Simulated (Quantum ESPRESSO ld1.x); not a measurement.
La4+, configuration [Kr] 4d10 5s2 5p5. Calculated with ld1.x of Quantum ESPRESSO 7.5: scalar-relativistic Kohn-Sham, BLYP, spin-unpolarised, spherical densities, point nucleus.

Unscreened Slater integrals over Kohn-Sham orbitals (hartree).

| integral | value |
|---|---|
| F0(5p,5p) | 0.52575 |
| F2(5p,5p) | 0.28586 |
| F0(5p,5s) | 0.55570 |
| G1(5p,5s) | 0.37568 |
| F0(5p,4d) | 0.65101 |
| F2(5p,4d) | 0.19485 |
| G1(5p,4d) | 0.057045 |
| G3(5p,4d) | 0.055619 |
| F0(5p,4p) | 0.65941 |
| F2(5p,4p) | 0.17764 |
| G0(5p,4p) | 0.035586 |
| G2(5p,4p) | 0.046223 |
| F0(5s,5s) | 0.59345 |
| F0(5s,4d) | 0.72086 |
| G2(5s,4d) | 0.083426 |
| F0(5s,4p) | 0.73171 |
| G1(5s,4p) | 0.057033 |
| F0(4d,4d) | 1.1761 |
| F2(4d,4d) | 0.59921 |
| F4(4d,4d) | 0.40068 |
| F0(4d,4p) | 1.2315 |
| F2(4d,4p) | 0.63186 |
| G1(4d,4p) | 0.80390 |
| G3(4d,4p) | 0.50222 |
| F0(4p,4p) | 1.2967 |
| F2(4p,4p) | 0.68115 |

Derived for the open shells (J is the average intra-shell exchange parameter used in DFT+U). 5p: J = F2/5 = 0.05717 hartree.

Timing: the calculation behind this took 0.64 s on one thread (processor not recorded).
